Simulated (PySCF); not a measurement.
These 2 structures share the formula C7H18N2Si. Method used: PBE0-D3(BJ)/def2-SVP geometry optimisation, gas phase (PySCF). Energies are electronic, without zero-point or thermal terms, for one conformer each. No frequencies were run at this level. Point groups hold within 0.08 Å.

**Question.** Rank from lowest to highest electronic energy at this level (kJ/mol).
A. `[CH3:1][N:2]([CH3:3])[SiH2:4][N:5]([CH3:6])[CH2:7][CH:8]1[CH2:9][CH2:10]1` with C1–N2–Si4–N5 -51°, N2–Si4–N5–C6 -52°, Si4–N5–C7–C8 102°, N5–C7–C8–C9 89°
B. `[CH2:1]=[C:2]([CH3:3])[CH2:4][N:5]([CH3:6])[SiH2:7][N:8]([CH3:9])[CH3:10]` with C1–C2–C4–N5 -126°, C2–C4–N5–C6 63°, C4–N5–Si7–N8 56°, N5–Si7–N8–C9 -130°

**Answer.** B (0.0), A (17.4).

As drawn, the lower has a C=C bond outside aromatic rings, which the higher lacks; the higher has a three-membered ring, which the lower lacks.

| SMILES | E (Eh) | E rel (kJ/mol) | dipole (D) | point group | A, B, C (MHz) |
| --- | --- | --- | --- | --- | --- |
| C=C(C)CN(C)[SiH2]N(C)C | -675.64640 | 0.0 | 0.72 | C1 | 1645, 687.3, 586.4 |
| CN(C)[SiH2]N(C)CC1CC1 | -675.63978 | 17.4 | 0.75 | C1 | 3014, 470.0, 460.4 |

**Question.** How do the relative energies change in single points at HF/pcSseg-1 (no added dispersion term) on the same geometries?

**Answer.** 
```
                SMILES  PBE0-D3(BJ)/def2-SVP (kJ/mol)  HF/pcSseg-1 (kJ/mol)  shift
C=C(C)CN(C)[SiH2]N(C)C                            0.0                   0.0    0.0
 CN(C)[SiH2]N(C)CC1CC1                           17.4                  40.6  +23.2
```

Each column counts from its own lowest isomer. The order is unchanged; the largest shift is 23.2 kJ/mol.

**Question.** As an exercise, what shares would exp(−E/RT) give at 500 K from these electronic energies alone (no entropy, no degeneracies)?

**Answer.** RT = 4.157 kJ/mol: C=C(C)CN(C)[SiH2]N(C)C 98.5 %, CN(C)[SiH2]N(C)CC1CC1 1.5 %.

Wall time of the runs with 28 atoms in the input: HF/pcSseg-1 NMR shielding (2 runs), 33 to 44 s each; PBE0-D3(BJ)/def2-SVP geometry optimisation (2 runs), 5.6 to 6.9 min each. They ran on one thread of Arm Neoverse V1 or Arm Neoverse V2. Each time covers all that its run computed. The hosts were shared, so the times are rough.
